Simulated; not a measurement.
CH₈SeSi₂ (`[SiH3]C[Se][SiH3]`). The species carries charge 0 and has multiplicity 1. The geometry is a stationary point of PBE0-D4/def2-TZVP. It is one conformer, not always the lowest.

```xyz
12

Si    1.224   -0.393   -1.392
C     1.161   -0.145    0.466
Se   -0.347   -1.144    1.253
Si   -1.956    0.427    0.945
H     2.367    0.364   -1.976
H     1.397   -1.837   -1.688
H    -0.036    0.093   -2.008
H     1.083    0.903    0.756
H     2.054   -0.550    0.947
H    -3.165   -0.106    1.619
H    -1.536    1.710    1.569
H    -2.245    0.677   -0.490
```

(1) What is the dipole moment at r2SCAN/def2-TZVPP? (Estimate.)

(2) And with PBE, B3LYP, ωB97M-V? (Best estimate.)

(3) Give the Mulliken charges with r2SCAN, B3LYP, PBE in def2-TZVPP. (An estimate is asked.)

Answers

(1) Computed: 1.12 D, with components (0.54, 0.98, 0.05) D in this frame, pointing from negative to positive charge.

(2) The program gave: PBE 1.02 D, B3LYP 1.06 D, ωB97M-V 1.08 D.

(3) The calculation gave: 
```json
{"atom": "Si1", "r2SCAN": "0.29", "B3LYP": "0.28", "PBE": "0.20"}
{"atom": "C2", "r2SCAN": "-0.24", "B3LYP": "-0.31", "PBE": "-0.27"}
{"atom": "Se3", "r2SCAN": "-0.13", "B3LYP": "-0.10", "PBE": "-0.09"}
{"atom": "Si4", "r2SCAN": "0.25", "B3LYP": "0.22", "PBE": "0.16"}
{"atom": "H5", "r2SCAN": "-0.08", "B3LYP": "-0.07", "PBE": "-0.06"}
{"atom": "H6", "r2SCAN": "-0.06", "B3LYP": "-0.06", "PBE": "-0.04"}
{"atom": "H7", "r2SCAN": "-0.06", "B3LYP": "-0.06", "PBE": "-0.05"}
{"atom": "H8", "r2SCAN": "0.11", "B3LYP": "0.13", "PBE": "0.13"}
{"atom": "H9", "r2SCAN": "0.11", "B3LYP": "0.13", "PBE": "0.13"}
{"atom": "H10", "r2SCAN": "-0.06", "B3LYP": "-0.05", "PBE": "-0.04"}
{"atom": "H11", "r2SCAN": "-0.06", "B3LYP": "-0.06", "PBE": "-0.04"}
{"atom": "H12", "r2SCAN": "-0.06", "B3LYP": "-0.05", "PBE": "-0.04"}
```

B3LYP here is the variant with VWN-RPA as its local correlation; programs differ in this.

Wall times of runs on this molecule (12 atoms): PBE0-D4/def2-TZVPP single point, 4.4 s; wB97M-V/def2-TZVPP single point, 14 s; PBE0-D4/def2-TZVP relaxation, 26 s. They ran on 4 threads of AMD EPYC 7B13. The hosts were shared, and the program was a development build.
